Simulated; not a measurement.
The numbers below are computed, except where a source is named.
Isoelectronic series with 32 electrons, each ion in its NIST ground configuration. Code: a radial shooting solver on a logarithmic mesh with Libxc functionals. Model: scalar-relativistic Kohn-Sham, SCAN, spin-polarised, spherical densities, finite nucleus; open shells are filled with parallel spins first (spin-orbit coupling, left out, can overturn this in heavy ions); meta-GGA in the generalised Kohn-Sham scheme; Fermi nuclear charge, rms radius of each element as measured or else 0.836 A^(1/3) + 0.57 fm. Total energies (hartree) and orbital eigenvalues (eV):

ion        configuration  E (hartree)      4p up    4s down
Pb50+  [Ar] 3d10 4s2 4p2  -19030.4864  -2828.584  -3057.636
Th58+  [Ar] 3d10 4s2 4p2  -23687.1908  -3722.951  -4058.425
Cf66+  [Ar] 3d10 4s2 4p2  -29036.5894  -4750.548  -5241.613
Sg74+  [Ar] 3d10 4s2 4p2  -35185.8941  -5917.649  -6636.986

Run times: 4 timed runs behind this needed 0.22 to 1.5 s of wall time each, on one thread (processor not recorded).
